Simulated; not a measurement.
Reactions of C₂H₄OS₂ (`CSC(O)=S`).

Computed with an electronic-structure code on PBE0-D4/def2-TZVP structures; ΔE is electronic, products minus reactants. CBS: MP2 limit from def2 TZ/QZ plus the TZ coupled-cluster correction, frozen cores. This one scheme is used for every species, atoms too. Functionals use def2-TZVPP. No spin–orbit coupling; open shells (•) take unrestricted orbitals. Spin–orbit coupling would lower the free atoms: a little for C, O, S. Elements past krypton have def2 core potentials. Bonds to Te are less sure, by a few kJ/mol each and by 10 to 20 or more in all where they break to atoms, as the def2 sets lack core-valence functions. Each species was taken in one conformer, which may not be the lowest.

```
                                            reaction  B2PLYP (kJ/mol)  PBE0-D4 (kJ/mol)  PBE-D4 (kJ/mol)  HF/CBS(def2) (kJ/mol)
                               `CSC(O)=S` → `S=COCS`               71                81               83                     53
                     `CSC(O)=S` + H₂ → `CSC=S` + H₂O              -46               -38              -30                    -63
`CSC(O)=S` + `C[SiH2]OP` → `C[SiH](C)OP` + `OC(=S)S`              -58               -58              -54                    -61
           `CSC(O)=S` + H₂Te → `OC(=S)[TeH]` + CH₃SH               30                38               34                     34
          `CSC(O)=S` → `[CH2]` (triplet) + `OC(=S)S`              417               426              438                    271
                `CSC(O)=S` → 2 C• + 4 H• + O• + 2 S•             3301              3380             3488                   2250
       `CSC(O)=S` + `NB(N)O` → `CNB(N)O` + `OC(=S)S`               27                28               30                     18
                `CSC(O)=S` + NH₃ → `NC(O)=S` + CH₃SH              -41               -42              -30                    -79
              `CSC(O)=S` + CH₃OH → `COC(=S)SC` + H₂O              -10               -11              -12                      1
```

(1) Give the CCSD(T)/CBS values in the same order. (An estimate is asked.)

Largest T1 diagnostic: 0.017, for `OC(=S)S`.

Results:

(1) Computed: 74, -50, -58, 28, 429, 3343, 30, -33, -16 kJ/mol.

Wall times of runs on species here (2 to 14 atoms): PBE-D4/def2-TZVPP single point (18 runs), 0.1 to 8.5 s each on 2 to 4 threads, plus one NVIDIA H100 GPU for one of the runs; PBE0-D4/def2-TZVPP single point (18 runs), 0.05 to 15 s each on 2 to 4 threads, plus one NVIDIA H100 GPU for one of the runs; PBE0-D4/def2-TZVP relaxation (18 runs), 0.15 to 81 s each on 2 to 4 threads, plus one NVIDIA H100 GPU for one of the runs; CCSD(T)/def2-TZVPP single point (18 runs), 0.1 s to 9.3 min each on 2 to 4 threads, plus one NVIDIA H100 GPU for one of the runs. They ran on various AMD EPYC, Arm Neoverse and Intel Xeon processors (where recorded). Some hosts and some GPUs were shared, and the program was a development build.
